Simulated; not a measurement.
Stepwise reaction of `[CH3][In]([Br])[Br]` with hydrogen sulfide, as a gas-phase model of exchange steps in deposition or etching. ΔE in kJ/mol.

Calculated with an electronic-structure code (gas phase, PBE0-D4/def2-TZVP geometries, no zero-point term in ΔE). CCSD(T)/CBS is the MP2 limit (def2-TZVPP, def2-QZVPP) plus CCSD(T) − MP2 in def2-TZVPP, frozen cores. This one scheme is used for every species. Functionals use def2-TZVPP. B3LYP here is the variant with VWN-RPA as its local correlation; programs differ in this. Elements past krypton have def2 core potentials. For Br, In outer-core shells are correlated without core-valence functions, which leaves a few kJ/mol of doubt a bond. Scalar relativity is left out up to krypton. Each species was taken in one conformer, which may not be the lowest.

```tsv
step	reaction	PBE-D4	B3LYP-D4	ωB97M-V	CCSD(T)/CBS
1	`[CH3][In]([Br])[Br]` + H₂S → `[CH3][In]([SH])[Br]` + HBr	38.7	44.6	44.2	44.5
2	`[CH3][In]([SH])[Br]` + H₂S → `[CH3][In]([SH])[SH]` + HBr	46.5	51.9	52.0	51.7
```

(1) By hand: ΔE of the 2 steps together at CCSD(T)/CBS.

Results:

(1) (44.5) + (51.7) = 96.2 kJ/mol, or 48.1 kJ/mol a step.

In ΔE each step is higher than the one before. All are uphill at CCSD(T)/CBS. PBE-D4 differs from CCSD(T)/CBS by -5.8 to -5.2 kJ/mol a step. Isolated molecules leave out the surface, adducts and barriers. Largest T1 diagnostic: 0.013.

Wall times of runs on species here (2 to 9 atoms): PBE-D4/def2-TZVPP single point (5 runs), 0.2 to 5.5 s each; B97M-V/def2-TZVPP single point (5 runs), 0.55 to 14 s each; PBE0-D4/def2-TZVP relaxation (5 runs), 0.6 to 61 s each; CCSD(T)/def2-TZVPP single point (5 runs), 0.3 s to 4.1 min each. They ran on 2 to 4 threads of various AMD EPYC and Intel Xeon processors (where recorded). Some hosts were shared, and the program was a development build.
